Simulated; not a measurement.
Ag(pzH)(OH) (C₃H₅AgN₂O). Total charge 0; singlet. Geometry r2SCAN-D4/def2-SVP, basis def2-TZVP.

```xyz
12

Ag    0.738   -1.956    0.848
C     0.039    0.229   -1.283
C    -0.549    1.505   -1.380
C    -0.924    1.824   -0.083
N     0.024   -0.202   -0.017
N    -0.562    0.777    0.693
O     1.291   -3.651    1.682
H     0.471   -0.400   -2.061
H    -0.682    2.112   -2.272
H    -1.413    2.700    0.339
H    -0.677    0.659    1.695
H     2.245   -3.599    1.839
```

```json
{"run": "A", "HOMO (eV)": "-7.27", "LUMO (eV)": "0.06"}
{"run": "B", "HOMO (eV)": "-8.26", "LUMO (eV)": "1.14"}
{"run": "C", "HOMO (eV)": "-5.86", "LUMO (eV)": "-0.97"}
{"run": "D", "HOMO (eV)": "-4.48", "LUMO (eV)": "-1.89"}
{"run": "E", "HOMO (eV)": "-4.69", "LUMO (eV)": "-1.75"}
{"run": "F", "HOMO (eV)": "-5.23", "LUMO (eV)": "-1.40"}
```

In the def2 sets Ag takes a core potential; there is no spin–orbit coupling. No other spin state of charge 0 was run. Another isomer (singlet) lies 0.24 eV lower at PBE0-D4/def2-TZVP; other spin states weren't run for this one.

Task: The runs used BHLYP, PBE, PBE0, r2SCAN, r2SCANh, ωB97M-V. Estimate which is which.

Result: A BHLYP (50 % exact exchange); B ωB97M-V (range-separated); C PBE0 (25 % exact exchange); D PBE (0 % exact exchange); E r2SCAN (0 % exact exchange); F r2SCANh (10 % exact exchange). Exact exchange lowers occupied and raises empty levels; among semilocal functionals meta-GGAs tend to open the gap a little, and such runs are hard to tell apart. The gap grows from 2.59 eV (PBE) to 9.40 eV (ωB97M-V).

Run times: 6 timed runs behind this (inputs of 12 atoms) took 2.9 to 12 s of wall time each (median 4.7 s), on 4 threads of Arm Neoverse V2. Among them: PBE0-D4/def2-TZVP single point, 3.7 s; r2SCAN-D4/def2-TZVP single point, 5.5 s; wB97M-V/def2-TZVP single point, 12 s. The times give a sense of scale, and aren't a controlled comparison. The hosts were shared with other jobs. The program was a development build.
